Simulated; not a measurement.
## Molecular dynamics of CH5F3Si

The input (input.yaml):

```yaml
crystal:
  periodic: [false, false, false]
  atoms:
    - { symbol: Si, position_ang: [-0.219744, -0.853002, -0.36065] }
    - { symbol: H, position_ang: [1.413081, -0.872256, -0.172746] }
    - { symbol: F, position_ang: [0.009696, -1.05529, -1.925206] }
    - { symbol: F, position_ang: [-0.29828, -2.072531, 0.662857] }
    - { symbol: F, position_ang: [-1.797441, -0.53689, -0.423498] }
    - { symbol: H, position_ang: [0.948282, 0.090704, 0.148086] }
    - { symbol: C, position_ang: [0.033423, 1.0702, 0.42349] }
    - { symbol: H, position_ang: [-0.621135, 1.004318, 1.291616] }
    - { symbol: H, position_ang: [-0.427208, 1.655526, -0.371171] }
    - { symbol: H, position_ang: [0.959426, 1.569222, 0.727221] }
magnetization:
  spin_polarized: true
basis:
  gaussian: { orbitals: def2-SVP }
hamiltonian:
  xc: hf
md:
  timestep: 0.5
  n_steps: 200
  ensemble: nve
  temperature: 100.0
  initial_velocities: maxwell_boltzmann
  seed: 8773
```

Launched with:

```bash
$ dft run input.yaml --threads 2 --pin off --max-ram 3072MiB --backend cpu --events-out ev --progress --plain --runs-dir out
```

It starts at the highest image of a converged band. Of that band: The profile has 2 maxima (images 3, 5) with wells between them (image 4): this band takes more than one step, which may be the mechanism or a detour left from its start path. Neighbouring images differ by up to 3.9 eV, so the band resolves the path poorly. A vibrational analysis at the climbing image gives one clearly imaginary mode, 1845i cm⁻¹: a first-order saddle point.

Output, in part (one step line in 3, the closing report, with atoms numbered from 0):

```
md step     0: t =     0.00 fs  T =   100.0 K  F+E_penalty+E_count = -17080.69187520 eV  E_kin = 0.103408 eV  conserved = -17080.58846720 eV  (39 SCF iters)
md step     3: t =     1.50 fs  T =    83.6 K  F+E_penalty+E_count = -17080.67462162 eV  E_kin = 0.086408 eV  conserved = -17080.58821401 eV  (33 SCF iters)
md step     6: t =     3.00 fs  T =    62.4 K  F+E_penalty+E_count = -17080.65253047 eV  E_kin = 0.064491 eV  conserved = -17080.58803953 eV  (32 SCF iters)
md step     9: t =     4.50 fs  T =    56.2 K  F+E_penalty+E_count = -17080.64637877 eV  E_kin = 0.058135 eV  conserved = -17080.58824400 eV  (32 SCF iters)
md step    12: t =     6.00 fs  T =    47.3 K  F+E_penalty+E_count = -17080.63700222 eV  E_kin = 0.048895 eV  conserved = -17080.58810676 eV  (31 SCF iters)
md step    15: t =     7.50 fs  T =    50.0 K  F+E_penalty+E_count = -17080.63959150 eV  E_kin = 0.051694 eV  conserved = -17080.58789749 eV  (31 SCF iters)
md step    18: t =     9.00 fs  T =    87.9 K  F+E_penalty+E_count = -17080.67894995 eV  E_kin = 0.090902 eV  conserved = -17080.58804768 eV  (37 SCF iters)
md step    21: t =    10.50 fs  T =   146.0 K  F+E_penalty+E_count = -17080.73920149 eV  E_kin = 0.150986 eV  conserved = -17080.58821508 eV  (38 SCF iters)
md step    24: t =    12.00 fs  T =   208.4 K  F+E_penalty+E_count = -17080.80371487 eV  E_kin = 0.215530 eV  conserved = -17080.58818472 eV  (38 SCF iters)
md step    27: t =    13.50 fs  T =   278.9 K  F+E_penalty+E_count = -17080.87694222 eV  E_kin = 0.288380 eV  conserved = -17080.58856266 eV  (37 SCF iters)
md step    30: t =    15.00 fs  T =   338.0 K  F+E_penalty+E_count = -17080.93775675 eV  E_kin = 0.349495 eV  conserved = -17080.58826154 eV  (37 SCF iters)
md step    33: t =    16.50 fs  T =   432.4 K  F+E_penalty+E_count = -17081.03511847 eV  E_kin = 0.447129 eV  conserved = -17080.58798944 eV  (38 SCF iters)
md step    36: t =    18.00 fs  T =   588.9 K  F+E_penalty+E_count = -17081.19762587 eV  E_kin = 0.608984 eV  conserved = -17080.58864219 eV  (37 SCF iters)
md step    39: t =    19.50 fs  T =   746.1 K  F+E_penalty+E_count = -17081.35978209 eV  E_kin = 0.771501 eV  conserved = -17080.58828141 eV  (36 SCF iters)
md step    42: t =    21.00 fs  T =   931.2 K  F+E_penalty+E_count = -17081.55099719 eV  E_kin = 0.962942 eV  conserved = -17080.58805512 eV  (37 SCF iters)
md step    45: t =    22.50 fs  T =  1166.8 K  F+E_penalty+E_count = -17081.79516277 eV  E_kin = 1.206558 eV  conserved = -17080.58860433 eV  (37 SCF iters)
md step    48: t =    24.00 fs  T =  1383.5 K  F+E_penalty+E_count = -17082.01995448 eV  E_kin = 1.430660 eV  conserved = -17080.58929413 eV  (37 SCF iters)
md step    51: t =    25.50 fs  T =  1525.1 K  F+E_penalty+E_count = -17082.16510591 eV  E_kin = 1.577027 eV  conserved = -17080.58807927 eV  (39 SCF iters)
md step    54: t =    27.00 fs  T =  1723.6 K  F+E_penalty+E_count = -17082.37048284 eV  E_kin = 1.782388 eV  conserved = -17080.58809502 eV  (38 SCF iters)
md step    57: t =    28.50 fs  T =  1979.6 K  F+E_penalty+E_count = -17082.63640588 eV  E_kin = 2.047063 eV  conserved = -17080.58934270 eV  (38 SCF iters)
md step    60: t =    30.00 fs  T =  2162.8 K  F+E_penalty+E_count = -17082.82515495 eV  E_kin = 2.236480 eV  conserved = -17080.58867474 eV  (36 SCF iters)
md step    63: t =    31.50 fs  T =  2330.2 K  F+E_penalty+E_count = -17082.99785797 eV  E_kin = 2.409573 eV  conserved = -17080.58828453 eV  (37 SCF iters)
md step    66: t =    33.00 fs  T =  2523.7 K  F+E_penalty+E_count = -17083.19869478 eV  E_kin = 2.609667 eV  conserved = -17080.58902750 eV  (37 SCF iters)
md step    69: t =    34.50 fs  T =  2657.7 K  F+E_penalty+E_count = -17083.33747659 eV  E_kin = 2.748247 eV  conserved = -17080.58922965 eV  (36 SCF iters)
md step    72: t =    36.00 fs  T =  2712.7 K  F+E_penalty+E_count = -17083.39347357 eV  E_kin = 2.805120 eV  conserved = -17080.58835390 eV  (36 SCF iters)
md step    75: t =    37.50 fs  T =  2763.2 K  F+E_penalty+E_count = -17083.44639828 eV  E_kin = 2.857327 eV  conserved = -17080.58907152 eV  (36 SCF iters)
md step    78: t =    39.00 fs  T =  2760.7 K  F+E_penalty+E_count = -17083.44349966 eV  E_kin = 2.854788 eV  conserved = -17080.58871143 eV  (37 SCF iters)
md step    81: t =    40.50 fs  T =  2743.0 K  F+E_penalty+E_count = -17083.42454075 eV  E_kin = 2.836453 eV  conserved = -17080.58808731 eV  (38 SCF iters)
md step    84: t =    42.00 fs  T =  2781.1 K  F+E_penalty+E_count = -17083.46435844 eV  E_kin = 2.875841 eV  conserved = -17080.58851730 eV  (35 SCF iters)
md step    87: t =    43.50 fs  T =  2822.2 K  F+E_penalty+E_count = -17083.50765410 eV  E_kin = 2.918353 eV  conserved = -17080.58930086 eV  (38 SCF iters)
md step    90: t =    45.00 fs  T =  2782.5 K  F+E_penalty+E_count = -17083.46581921 eV  E_kin = 2.877319 eV  conserved = -17080.58850061 eV  (36 SCF iters)
md step    93: t =    46.50 fs  T =  2758.2 K  F+E_penalty+E_count = -17083.43964029 eV  E_kin = 2.852166 eV  conserved = -17080.58747429 eV  (38 SCF iters)
md step    96: t =    48.00 fs  T =  2847.3 K  F+E_penalty+E_count = -17083.53324499 eV  E_kin = 2.944345 eV  conserved = -17080.58890005 eV  (36 SCF iters)
md step    99: t =    49.50 fs  T =  2916.1 K  F+E_penalty+E_count = -17083.60437730 eV  E_kin = 3.015512 eV  conserved = -17080.58886536 eV  (37 SCF iters)
md step   102: t =    51.00 fs  T =  2955.5 K  F+E_penalty+E_count = -17083.64420016 eV  E_kin = 3.056203 eV  conserved = -17080.58799708 eV  (38 SCF iters)
md step   105: t =    52.50 fs  T =  3062.5 K  F+E_penalty+E_count = -17083.75504926 eV  E_kin = 3.166918 eV  conserved = -17080.58813132 eV  (37 SCF iters)
md step   108: t =    54.00 fs  T =  3220.4 K  F+E_penalty+E_count = -17083.91910169 eV  E_kin = 3.330119 eV  conserved = -17080.58898231 eV  (37 SCF iters)
md step   111: t =    55.50 fs  T =  3332.6 K  F+E_penalty+E_count = -17084.03480043 eV  E_kin = 3.446126 eV  conserved = -17080.58867448 eV  (37 SCF iters)
md step   114: t =    57.00 fs  T =  3419.3 K  F+E_penalty+E_count = -17084.12422945 eV  E_kin = 3.535828 eV  conserved = -17080.58840133 eV  (37 SCF iters)
md step   117: t =    58.50 fs  T =  3497.9 K  F+E_penalty+E_count = -17084.20623335 eV  E_kin = 3.617062 eV  conserved = -17080.58917159 eV  (36 SCF iters)
md step   120: t =    60.00 fs  T =  3502.4 K  F+E_penalty+E_count = -17084.21035755 eV  E_kin = 3.621728 eV  conserved = -17080.58862936 eV  (37 SCF iters)
md step   123: t =    61.50 fs  T =  3489.4 K  F+E_penalty+E_count = -17084.19653573 eV  E_kin = 3.608320 eV  conserved = -17080.58821599 eV  (37 SCF iters)
md step   126: t =    63.00 fs  T =  3515.8 K  F+E_penalty+E_count = -17084.22408650 eV  E_kin = 3.635594 eV  conserved = -17080.58849299 eV  (35 SCF iters)
md step   129: t =    64.50 fs  T =  3549.9 K  F+E_penalty+E_count = -17084.25977704 eV  E_kin = 3.670848 eV  conserved = -17080.58892871 eV  (38 SCF iters)
md step   132: t =    66.00 fs  T =  3550.7 K  F+E_penalty+E_count = -17084.25987292 eV  E_kin = 3.671754 eV  conserved = -17080.58811866 eV  (35 SCF iters)
md step   135: t =    67.50 fs  T =  3606.5 K  F+E_penalty+E_count = -17084.31721674 eV  E_kin = 3.729397 eV  conserved = -17080.58781949 eV  (37 SCF iters)
md step   138: t =    69.00 fs  T =  3738.4 K  F+E_penalty+E_count = -17084.45501530 eV  E_kin = 3.865853 eV  conserved = -17080.58916201 eV  (36 SCF iters)
md step   141: t =    70.50 fs  T =  3812.5 K  F+E_penalty+E_count = -17084.53130421 eV  E_kin = 3.942392 eV  conserved = -17080.58891182 eV  (37 SCF iters)
md step   144: t =    72.00 fs  T =  3843.9 K  F+E_penalty+E_count = -17084.56321466 eV  E_kin = 3.974875 eV  conserved = -17080.58833929 eV  (36 SCF iters)
md step   147: t =    73.50 fs  T =  3896.3 K  F+E_penalty+E_count = -17084.61792880 eV  E_kin = 4.029083 eV  conserved = -17080.58884624 eV  (36 SCF iters)
md step   150: t =    75.00 fs  T =  3911.5 K  F+E_penalty+E_count = -17084.63432917 eV  E_kin = 4.044789 eV  conserved = -17080.58954051 eV  (37 SCF iters)
md step   153: t =    76.50 fs  T =  3820.5 K  F+E_penalty+E_count = -17084.53932691 eV  E_kin = 3.950712 eV  conserved = -17080.58861497 eV  (37 SCF iters)
md step   156: t =    78.00 fs  T =  3710.8 K  F+E_penalty+E_count = -17084.42576669 eV  E_kin = 3.837269 eV  conserved = -17080.58849761 eV  (38 SCF iters)
md step   159: t =    79.50 fs  T =  3601.3 K  F+E_penalty+E_count = -17084.31315899 eV  E_kin = 3.723989 eV  conserved = -17080.58916956 eV  (35 SCF iters)
md step   162: t =    81.00 fs  T =  3439.8 K  F+E_penalty+E_count = -17084.14575262 eV  E_kin = 3.557007 eV  conserved = -17080.58874519 eV  (37 SCF iters)
md step   165: t =    82.50 fs  T =  3273.4 K  F+E_penalty+E_count = -17083.97348836 eV  E_kin = 3.384968 eV  conserved = -17080.58851990 eV  (37 SCF iters)
md step   168: t =    84.00 fs  T =  3140.9 K  F+E_penalty+E_count = -17083.83647877 eV  E_kin = 3.247914 eV  conserved = -17080.58856431 eV  (37 SCF iters)
md step   171: t =    85.50 fs  T =  3041.7 K  F+E_penalty+E_count = -17083.73397519 eV  E_kin = 3.145406 eV  conserved = -17080.58856876 eV  (39 SCF iters)
md step   174: t =    87.00 fs  T =  2979.8 K  F+E_penalty+E_count = -17083.66949913 eV  E_kin = 3.081327 eV  conserved = -17080.58817254 eV  (35 SCF iters)
md step   177: t =    88.50 fs  T =  2983.6 K  F+E_penalty+E_count = -17083.67410772 eV  E_kin = 3.085305 eV  conserved = -17080.58880258 eV  (35 SCF iters)
md step   180: t =    90.00 fs  T =  2978.7 K  F+E_penalty+E_count = -17083.66968894 eV  E_kin = 3.080206 eV  conserved = -17080.58948309 eV  (36 SCF iters)
md step   183: t =    91.50 fs  T =  2892.7 K  F+E_penalty+E_count = -17083.58012400 eV  E_kin = 2.991300 eV  conserved = -17080.58882358 eV  (37 SCF iters)
md step   186: t =    93.00 fs  T =  2799.5 K  F+E_penalty+E_count = -17083.48324473 eV  E_kin = 2.894905 eV  conserved = -17080.58834002 eV  (38 SCF iters)
md step   189: t =    94.50 fs  T =  2764.7 K  F+E_penalty+E_count = -17083.44747725 eV  E_kin = 2.858901 eV  conserved = -17080.58857659 eV  (38 SCF iters)
md step   192: t =    96.00 fs  T =  2762.2 K  F+E_penalty+E_count = -17083.44528198 eV  E_kin = 2.856347 eV  conserved = -17080.58893527 eV  (35 SCF iters)
md step   195: t =    97.50 fs  T =  2754.6 K  F+E_penalty+E_count = -17083.43684420 eV  E_kin = 2.848488 eV  conserved = -17080.58835580 eV  (37 SCF iters)
md step   198: t =    99.00 fs  T =  2791.5 K  F+E_penalty+E_count = -17083.47485299 eV  E_kin = 2.886583 eV  conserved = -17080.58826984 eV  (35 SCF iters)
md step   200: t =   100.00 fs  T =  2850.9 K  F+E_penalty+E_count = -17083.53648237 eV  E_kin = 2.948083 eV  conserved = -17080.58839940 eV  (39 SCF iters)
Total energy: -17083.53648237 eV, -627.8083860902 hartree
Atom 0 at    -0.114132    -1.553810    -0.603221 Å, force    -1.791882    -1.246497    -0.504267 eV/Å
Atom 1 at     1.264629    -1.698422    -0.463785 Å, force     1.517434     1.004071     0.592941 eV/Å
Atom 2 at    -0.447793    -2.112118    -2.037671 Å, force     0.082214     2.415857    -2.920834 eV/Å
Atom 3 at    -0.704176    -2.942866    -0.142005 Å, force    -0.783255    -0.429437     3.577676 eV/Å
Atom 4 at    -0.860483    -0.209378    -0.085756 Å, force     0.977315    -1.738158    -0.745105 eV/Å
Atom 5 at    -1.120440     4.805993     1.620620 Å, force    -0.024099    -0.027965    -0.420167 eV/Å
Atom 6 at    -0.189013     4.246938     1.554607 Å, force     0.279945     0.243265     0.455817 eV/Å
Atom 7 at    -0.087519     3.685152     2.468354 Å, force     0.098966    -0.307548     0.437727 eV/Å
Atom 8 at     0.659994     4.913642     1.473759 Å, force     0.102024     0.393793     0.066397 eV/Å
Atom 9 at    -0.122999     3.563777     0.728372 Å, force    -0.458662    -0.307380    -0.540185 eV/Å
Dipole moment:     0.377269     0.347642     0.184674 e Å
```

The run went to its last step. The conserved energy stayed within 0.11 meV per atom of its start (net change 0.0068 meV per atom), so the integration is sound. The system heated up, since it started high on the potential surface and ran downhill. A run of 0.1 ps of so small a system gives no equilibrium averages. The orbitals stay closed-shell, which can raise the energy where a bond breaks towards radicals; this wasn't checked here.

The step under study would form Si1–C7, H2–H6 and break Si1–H2, H6–C7. These pairs go: Si1–C7 2.09 → 6.19 Å, H2–H6 1.12 → 7.23 Å, Si1–H2 1.64 → 1.39 Å, H6–C7 1.37 → 1.09 Å. In the last frame they stand as before the step (other bonds may differ from the relaxed reactants and products). Also parted: Si1–H6 1.59 → 6.81 Å. It ends as CH4 + F3HSi. Pairs count as bonded within 1.25 times the sum of covalent radii (0.12 Å more for H–H).

Last frame:

```xyz
10
Properties=species:S:1:pos:R:3
Si -0.114 -1.554 -0.603
H 1.265 -1.698 -0.464
F -0.448 -2.112 -2.038
F -0.704 -2.943 -0.142
F -0.861 -0.209 -0.086
H -1.120 4.806 1.621
C -0.189 4.247 1.555
H -0.087 3.685 2.468
H 0.660 4.914 1.474
H -0.123 3.564 0.728
```

Run time: 2.3 min on 2 threads of Intel(R) Xeon(R) 6975P-C (Granite Rapids) (shared host), peak memory 0.26 GiB.
